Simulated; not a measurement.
Species: Zn10+. Configuration: [He] 2s2 2p5 3s2 3p6 3d3 (not the ground configuration).

Method: scalar-relativistic Kohn-Sham, PBE, spin-polarised, spherical densities, finite nucleus; open shells are filled with parallel spins first; Fermi nuclear charge, rms radius 3.9283 fm; computed with a radial shooting solver on a logarithmic mesh with Libxc functionals.

Energy parts (eV):
part                       energy
total                  -46748.560
kinetic                 47532.205
electron-nucleus      -106838.724
Hartree                 14211.244
exchange-correlation    -1653.285

Orbitals (lengths in bohr, moments of r in powers of bohr; <r^-3> diverges for s and p1/2):
orbital  occ.  eigenvalue (eV)      <r>     <r^2>  <r^-3>
1s up       1        -9892.360  0.05030  0.003403       -
1s down     1        -9887.775  0.05028  0.003400       -
2s up       1        -1490.424   0.2234   0.05876       -
2s down     1        -1478.831   0.2234   0.05877       -
2p up       3        -1343.615   0.1950   0.04648   819.0
2p down     2        -1331.644   0.1950   0.04650   819.4
3s up       1        -387.3290   0.6129    0.4287       -
3s down     1        -380.8299   0.6167    0.4341       -
3p up       3        -340.2174   0.6129    0.4350   141.0
3p down     3        -333.5479   0.6181    0.4423   137.9
3d up       3        -265.0859   0.5831    0.4027   18.96
3d down     0        -257.5701   0.5920    0.4157   18.35

The highest occupied level is 3d up at -265.09 eV. The electron density at the nucleus is 2.548e+04 e/bohr^3 (large components only). Spin moment in Bohr magnetons: 4.

Time and hardware: the calculation behind this took 0.09 s of wall time on one thread (processor not recorded).
